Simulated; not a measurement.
C7H14O can be A, `CCCC(=O)CCC`, or B, `C[C@H]1CC[C@H](O)CC1`.

Gas-phase electronic energies from the program, PBE0-D4/def2-TZVP geometries. CBS: MP2 limit from def2 TZ/QZ plus the TZ coupled-cluster correction, frozen cores. DFT in def2-TZVPP. B3LYP here is the variant with VWN-RPA as its local correlation; programs differ in this. Each species was taken in one conformer, which may not be the lowest.

A:

```xyz
22

C     0.173    3.216   -0.909
C     0.429    1.748   -0.621
C    -0.721    0.854   -1.086
C    -0.417   -0.591   -0.774
O     0.212   -1.278   -1.541
C    -0.922   -1.115    0.551
C    -0.281   -2.416    0.996
C     1.166   -2.240    1.426
H     0.035    3.388   -1.980
H     1.008    3.836   -0.577
H    -0.728    3.569   -0.399
H     1.346    1.421   -1.119
H     0.592    1.606    0.453
H    -0.849    0.951   -2.167
H    -1.650    1.164   -0.595
H    -2.008   -1.231    0.428
H    -0.804   -0.330    1.308
H    -0.865   -2.835    1.822
H    -0.335   -3.132    0.172
H     1.599   -3.188    1.751
H     1.774   -1.863    0.602
H     1.247   -1.536    2.259
```

B:

Z-matrix (Å, degrees):
```
C
C 1 1.518
H 1 1.093 2 111.4
H 1 1.095 2 110.7 3 119.7
H 1 1.093 2 111.4 3 -120.5
C 2 1.525 1 111.6 3 -58.0
C 2 1.525 1 111.6 3 178.5
H 2 1.100 1 108.3 3 60.3
C 6 1.522 2 112.2 1 -178.8
H 6 1.098 2 108.7 1 -57.8
H 6 1.095 2 110.0 1 58.1
C 7 1.522 2 112.2 1 178.8
H 7 1.095 2 110.0 1 -58.1
H 7 1.098 2 108.7 1 57.8
C 9 1.519 6 111.6 2 55.6
H 9 1.099 6 109.4 2 -64.4
H 9 1.093 6 111.1 2 177.9
H 12 1.093 7 111.1 2 -177.9
H 12 1.099 7 109.4 2 64.4
O 15 1.415 9 112.1 6 179.0
H 15 1.097 9 108.6 6 64.0
H 20 0.962 15 107.9 9 62.6
```

(1) Which isomer does CCSD(T)/CBS put lower? Give the gap. (An estimate is asked.)

(2) Give E(B) − E(A) in kJ/mol with CCSD(T)/def2-TZVPP, MP2/def2-TZVPP, B3LYP-D4, HF/def2-TZVPP, B3LYP, PBE0-D4, CCSD(T)/def2-SVP. (Best estimate.)

Largest T1 diagnostic: 0.012.

Answers

(1) The program gave: B, by 30.2 kJ/mol.

(2) Computed: CCSD(T)/def2-TZVPP -26.9, MP2/def2-TZVPP -35.1, B3LYP-D4 -8.5, HF/def2-TZVPP 2.9, B3LYP 2.2, PBE0-D4 -31.8, CCSD(T)/def2-SVP -17.1. The order is the other way round with HF/def2-TZVPP, B3LYP.

From r2SCAN to r2SCAN0 (25 % exact exchange), in def2-TZVPP and without D4, E(B) − E(A) moves by −11.7 kJ/mol. The D4 term adds −10.6 kJ/mol with B3LYP and −5.4 kJ/mol with PBE0; it sums over pairs of atoms, weighted by their polarisabilities, and B3LYP, whose exchange is more repulsive, gets the larger term.

Wall times of runs on species here (22 atoms): CCSD(T)/def2-SVP single point (2 runs), 2.3 to 3.3 s each; PBE0-D4/def2-TZVPP single point (2 runs), 2.1 to 4.1 s each; B3LYP-D4/def2-TZVPP single point (2 runs), 3 to 5.5 s each; PBE0-D4/def2-TZVP relaxation (2 runs), 10 to 36 s each; CCSD(T)/def2-TZVPP single point (2 runs), 25 to 32 s each. They ran on one NVIDIA H100 GPU, with 2 threads of AMD EPYC 7R13. The hosts and some GPUs were shared, and the program was a development build.
